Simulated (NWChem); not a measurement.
Species: CH$_{7}$GaO; SMILES of its parts O.[GaH2][CH3]

```xyz
10

Ga     0.4431     0.1564     0.0000
H      1.2083    -0.1660    -1.3543
H      1.2092    -0.1659     1.3539
C     -1.0345     1.4659     0.0000
H     -1.6658     1.3697     0.8968
H     -1.6730     1.3606    -0.8905
H     -0.6256     2.4900    -0.0071
O     -0.6542    -1.7508    -0.0001
H     -0.3752    -2.2626     0.7698
H     -0.3727    -2.2633    -0.7686
```
Atoms are numbered in this order, from 1.

Computed with NWChem. Pople sets run with spherical d functions. Coordinates come from a PBE0/def2-SVP optimisation. Level MN15/6-31G*: energy and gradient on several grids; changes count from the extra-fine grid, which is no exact limit either.

```tsv
grid	size of the energy change (μHa)	largest change of a gradient component (μHa/bohr)	time, medium = 1 (rough)
xcoarse	2000	10000	about 1
coarse	800	600	about 1
medium	< 10	100	about 1
fine	< 10	< 30	about 1
xfine	< 10	< 30	2
```
